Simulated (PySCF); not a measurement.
## Pa⁷⁶⁺ (protactinium, charge +76): PBE calculation

Configuration: [Ne] 3s2 3p3, high-spin 4S determinant. All numbers are calculated (PySCF 2.14, scalar relativity by spin-free X2C-1e, in an even-tempered Gaussian basis (16 s from 27 bohr⁻², ratio 2.5; 13 p from 35 bohr⁻², ratio 2.5; 4 d from 130 bohr⁻², ratio 2.7; 4 f from 200 bohr⁻², ratio 2.7)).

* Total energy: -19674.23 hartree
* One-electron energy: -21048.89 hartree
* Hartree (Coulomb) energy: 1599.77 hartree
* Exchange-correlation energy: -225.10 hartree
* ⟨S²⟩: 3.7500
* ⟨L²⟩: 0.000
* Sum of ⟨r⟩: 1.157 bohr
* Sum of ⟨r²⟩: 0.1431 bohr²

```
shell  electrons  mean orbital energy (hartree)  rms radius, mean of both spins (bohr)
 1s α          1                    -4391.15332                                 0.0155
 1s β          1                    -4390.57577                                 0.0155
 2s α          1                    -1018.30467                                 0.0622
 2s β          1                    -1017.90248                                 0.0622
 2p α          3                     -897.17926                                 0.0583
 2p β          3                     -896.59125                                 0.0583
 3s α          1                     -409.41652                                  0.150
 3s β          1                     -407.64394                                  0.150
 3p α          3                     -374.45740                                  0.152
```

Spin-orbit coupling, which splits the p, d and f shells strongly at this Z, is absent. Spin-orbit coupling is strong in this species (close to jj coupling), so the high-spin LS determinant is a model state, not a physical level.

Densities and radii are taken from the X2C orbitals without a picture-change correction, which distorts them close to the nucleus.
